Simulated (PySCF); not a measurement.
AlGeH3Cl2O4

The system: AlGeH3Cl2O4, a molecule drawn to mimic a surface site (built as: Ge site whose three back bonds go to Cl, Cl, OAl(OH)2; end group OH); neutral, singlet. The structure, one conformer, was relaxed in the gas phase by PBE0-D3(BJ)/def2-SVP. No frequency run checks that it is a minimum.

SMILES: [OH][Al]([OH])[O][Ge]([OH])([Cl])[Cl]

```xyz
11

Ge   -0.341   -0.262   -1.610
Cl    1.666   -0.119   -2.313
Cl   -1.456    1.477   -2.170
O    -0.345   -0.411    0.111
Al    0.409    0.305    1.469
O     0.440   -0.511    2.949
O     1.087    1.839    1.292
O    -1.039   -1.673   -2.374
H     0.077   -1.385    3.100
H     1.537    2.327    1.982
H    -2.001   -1.615   -2.430
```
Atom numbers follow the order of the file, from 1.

Shieldings: GIAO PBE0/pcSseg-1. Shifts are against computed references at the same level: H TMS (σ 31.27 ppm). Core levels by delta-SCF with SCAN, pcX-2 on the ionised atom and pcseg-1 elsewhere, spin-free X2C (2p3/2 is the spin-free 2p value less a third of a first-order spin-orbit splitting); from the vacuum level, for chosen atoms.

Q: Give the NMR and core-level values of the distinct atoms.

A: 
| atoms | bonded to | σ (ppm) | δ (ppm) | core level (eV) |
| --- | --- | --- | --- | --- |
| Ge1 | 2 Cl + 2 O | 1289.8 | - | - |
| Cl2 | 1 Ge | 833.2 | - | 2p3/2 206.13 |
| Cl3 | 1 Ge | 820.8 | - | 2p3/2 206.06 |
| O4 | 1 Al + 1 Ge | 227.6 | - | 1s 537.91 |
| Al5 | 3 O | 478.2 | - | 2p3/2 81.34 |
| O6 | 1 Al + 1 H | 324.8 | - | - |
| O7 | 1 Al + 1 H | 330.0 | - | - |
| O8 | 1 Ge + 1 H | 243.1 | - | 1s 538.90 |
| H9 | 1 O | 29.80 | 1.47 | - |
| H10 | 1 O | 29.91 | 1.35 | - |
| H11 | 1 O | 29.26 | 2.00 | - |

Values are those of this one static structure; atoms that internal rotation interchanges would show their mean in an NMR spectrum.

Q: Which of O4, O8 holds its core electrons tightest, and by how much against the loosest?

A: O8 (bonded to 1 Ge + 1 H), by 0.99 eV over O4 (bonded to 1 Al + 1 Ge).

Q: By CAM-B3LYP/def2-SVPD (TDDFT singlets, Tamm-Dancoff triplets), where does absorption start?

A: The lowest singlet lies at 6.80 eV (f 0.009), the strongest of the first 6 at 7.41 eV (f 0.052), the lowest triplet at 6.34 eV.

Shieldings and excitations lack spin-orbit coupling, which matters at and next to atoms heavier than Zn.

The 3 runs behind this took 9.2 min in all, one thread each of Arm Neoverse V1 on a shared host, launched as `OMP_NUM_THREADS=1 python cluster_run.py task.json out`.
